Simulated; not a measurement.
HBe (SMILES [BeH]), doublet, geometry from GFN2-xTB (such geometries of metal compounds can be far from the true shape) (the spin is typed, not shown lowest).

The input:
Input:
```yaml
crystal:
  periodic: [false, false, false]
  atoms:
    - {symbol: Be, position_ang: [-0.00000000, -0.00000000, -0.26243405]}
    - {symbol: H, position_ang: [0.00000000, 0.00000000, 1.04973619]}
basis:
  gaussian:
    orbitals: def2-SV_P_.json
hamiltonian:
  xc: pbe0
magnetization: {spin_polarized: true, initial_magnetization: 1}
```
The basis file holds def2-SV(P) in the JSON format of the Basis Set Exchange.

Problem. Predict the total energy from PBE0/def2-SV(P).

Solution. -15.2047 Eh

Problem. What number of basis functions does PBE0/def2-SV(P) give?

Solution. 11

Problem. What <S^2> does PBE0/def2-SV(P) give?

Solution. 0.751
